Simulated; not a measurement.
Task: These are the eigenvalues of the occupied orbitals of an atom or ion with whole-number occupations (hartree). All-electron calculation, scalar-relativistic Kohn-Sham, BLYP, spin-polarised, spherical densities, finite nucleus; Fermi nuclear charge, rms radius of each element as measured or else 0.836 A^(1/3) + 0.57 fm. Program: a radial shooting solver on a logarithmic mesh with Libxc functionals.

| orbital | eigenvalue |
|---|---|
| 1s up | -3810.945 |
| 1s down | -3810.820 |
| 2s up | -844.5644 |
| 2s down | -844.2334 |
| 2p up | -745.2198 |
| 2p down | -744.9008 |
| 3s up | -324.6837 |
| 3s down | -324.2267 |
| 3p up | -295.9873 |
| 3p down | -295.5149 |
| 3d up | -273.2269 |
| 4p up | -156.6088 |

Which element is it, and in what charge state? The configuration may be excited. Open shells, if any, are filled with parallel spins first.

Result: Z = 86, radon, charge +65: Rn65+ in [Ar] 3d1 4p2. The list shows which subshells hold electrons but not how many an open one holds; the 1s level, -3810.9 hartree, gives Z - s = 87.3 by -(Z - s)^2/2, which with screening and relativity narrows Z to a few neighbours, and the depths of the outer levels then fix element, charge and occupations together.

Run time: the calculation behind this needed 0.17 s (wall time) on one thread (processor not recorded).
